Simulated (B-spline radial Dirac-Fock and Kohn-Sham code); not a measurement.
## Bk⁴⁴⁺: scattering cross sections and density moments

System: the Bk⁴⁴⁺ ion in the configuration [Kr] 4d10 4f7.

The computed values come from a B-spline atomic structure program: relativistic Hartree-Fock (Dirac-Fock) wave functions, averaged over the configuration.

* Sum of ⟨r⟩: 10.28 bohr
* Sum of ⟨r²⟩: 2.942 bohr²
* Sum of ⟨1/r⟩: 799.24 per bohr
* Langevin diamagnetic susceptibility: -2.33 × 10⁻⁶ cm³/mol
* Lamb shielding (α²/3)Σ⟨1/r⟩: 14190 ppm

Coherent scattering is the Thomson cross section weighted by f₀², without anomalous dispersion; incoherent scattering is Klein-Nishina weighted by S. The Lamb formula is the non-relativistic shielding expression. Electron correlation is left out. A dash stands where the photon energy is too low for the impulse approximation behind that column.

| hν (keV) | coherent (b) | incoherent (b) | incoherent per electron (b) |
| --- | --- | --- | --- |
| 1 | 1864 | – | – |
| 2 | 1849 | – | – |
| 5 | 1751 | – | – |
| 8.0478 | 1589 | – | – |
| 17.4793 | 1010 | 6.128 | 0.116 |
| 30 | 559.6 | 10.67 | 0.201 |
| 500 | 5.897 | 14.51 | 0.274 |
| 1000 | 1.579 | 10.94 | 0.206 |

Incoherent scattering overtakes coherent scattering between 30 and 500 keV.
